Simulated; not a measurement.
Saddle point of CH4AlClF2, singlet (AlClF₂ ([F][Al]([F])[Cl]) + CH₄ → CH₃AlF₂ ([CH3][Al]([F])[F]) + HCl (still joined by a long Al–Cl bond); bonds formed: Al1–C6, Cl2–H5; bonds broken: H5–C6; bonds weakened to dative contacts: Al1–Cl2), PBE0-D4/def2-TZVP structure:

```
atom    x (Å)    y (Å)    z (Å)
 Al1  -0.8919  -0.2263  -0.5296
 Cl2   0.1420  -2.2624   0.1184
  F3  -0.8762  -0.1876  -2.1737
  F4  -2.3365  -0.1399   0.2504
  H5   0.6597  -0.9573   0.3895
  C6   0.6252   0.7283   0.3735
  H7   0.1636   1.2793   1.1975
  H8   1.5684   0.3365   0.7793
  H9   0.9455   1.4295  -0.4052
```

Energies are electronic, without zero-point energy. Barriers and step energies count from the start structure reached by relaxing down the imaginary mode; all methods use the PBE0-D4 structures, on which another method's saddle can fall below an end. Program: an electronic-structure code. Basis: def2-TZVPP, with def2-QZVPP for the basis limit. Cores are frozen in the correlated methods. B3LYP uses VWN-RPA correlation. Extrapolation: Hartree–Fock as exp(−7.88 √X), correlation as X^−2.97.

```json
{"method": "SPW92", "barrier (eV)": "1.418", "step energy (eV)": "1.241"}
{"method": "PBE-D4", "barrier (eV)": "1.611", "step energy (eV)": "1.278"}
{"method": "BLYP-D4", "barrier (eV)": "1.755", "step energy (eV)": "1.290"}
{"method": "r2SCAN-D4", "barrier (eV)": "1.766", "step energy (eV)": "1.402"}
{"method": "B97M-V", "barrier (eV)": "?", "step energy (eV)": "1.397"}
{"method": "PBE0-D4", "barrier (eV)": "1.761", "step energy (eV)": "1.338"}
{"method": "B3LYP-D4", "barrier (eV)": "1.867", "step energy (eV)": "1.339"}
{"method": "r2SCAN0-D4", "barrier (eV)": "1.861", "step energy (eV)": "1.420"}
{"method": "BHLYP-D4", "barrier (eV)": "2.056", "step energy (eV)": "1.409"}
{"method": "CAM-B3LYP-D4", "barrier (eV)": "?", "step energy (eV)": "1.338"}
{"method": "wB97X-V", "barrier (eV)": "1.926", "step energy (eV)": "1.353"}
{"method": "wB97M-V", "barrier (eV)": "1.902", "step energy (eV)": "1.333"}
{"method": "B2PLYP", "barrier (eV)": "?", "step energy (eV)": "1.364"}
{"method": "PBE-QIDH", "barrier (eV)": "1.891", "step energy (eV)": "1.391"}
{"method": "RPA on PBE", "barrier (eV)": "1.898", "step energy (eV)": "1.284"}
{"method": "HF", "barrier (eV)": "2.447", "step energy (eV)": "1.512"}
{"method": "MP2", "barrier (eV)": "1.911", "step energy (eV)": "1.385"}
{"method": "CCSD", "barrier (eV)": "2.022", "step energy (eV)": "1.364"}
{"method": "CCSD(T)", "barrier (eV)": "1.940", "step energy (eV)": "1.349"}
```

(1) Fill in the withheld barriers. (An estimate is asked for; the value comes from the calculation.)

The T1 diagnostic stays at or below 0.012.

Results:

(1) The calculation gives: B97M-V 1.916; B2PLYP 1.926; CAM-B3LYP-D4 1.912 eV. Each is the energy of the saddle less that of the start structure, by the same method.

For comparison, the barrier by CCSD(T) at an estimated basis limit (MP2 extrapolated from triple and quadruple zeta, plus CCSD(T) − MP2 in triple zeta) is 1.953 eV.

Labels in which every atom is bracketed show which atoms are joined, not bond orders.

For scale, one of the runs: CCSD(T)/def2-TZVPP, 233 basis functions, launched by `dft run in.yaml --threads 4 --pin off --events-out ev --progress --plain --max-ram 9574MiB`. The run took 98 s on 4 CPU threads of an Arm Neoverse V2 (shared host), with 4.1 GiB of host memory at its peak.
